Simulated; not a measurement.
Initial-state core-level shifts of the actinium ion Ac+ when its valence configuration changes from [Rn] 7s2. All-electron calculation, Dirac Kohn-Sham, PBE, spin-unpolarised, spherical densities, finite nucleus; open shells fill j = l - 1/2 first; Fermi nuclear charge, rms radius 5.6697 fm. Program: a radial shooting solver on a logarithmic mesh with Libxc functionals. Shifts are changes of the shell-averaged eigenvalues in eV (positive: less bound); the change of the density at the nucleus, which sets a Mossbauer isomer shift, is in e/bohr^3, on a base of 4.846e+06.

valence	2s	4f	5p	5d	density at nucleus
7s1.5 7p0.5	-0.480	-0.482	-0.477	-0.474	-61.3
6d0.5 7s1.5	+0.768	+0.756	+0.747	+0.751	-82.2
5f1 7s1	+4.602	+4.829	+4.740	+4.565	-220.7
5f2	+6.651	+7.016	+6.920	+6.674	-373.4
7s1 7p1	-0.954	-0.957	-0.948	-0.942	-123.9
5f0.5 7s1.5	+2.570	+2.694	+2.635	+2.532	-120.3
6d1 7s1	+1.505	+1.483	+1.468	+1.475	-160.2
6d0.5 7s1 7p0.5	+0.289	+0.275	+0.271	+0.277	-142.9

Time and hardware: 9 timed runs behind this needed 0.24 to 0.35 s of wall time each (median 0.27 s), on one thread (processor not recorded).
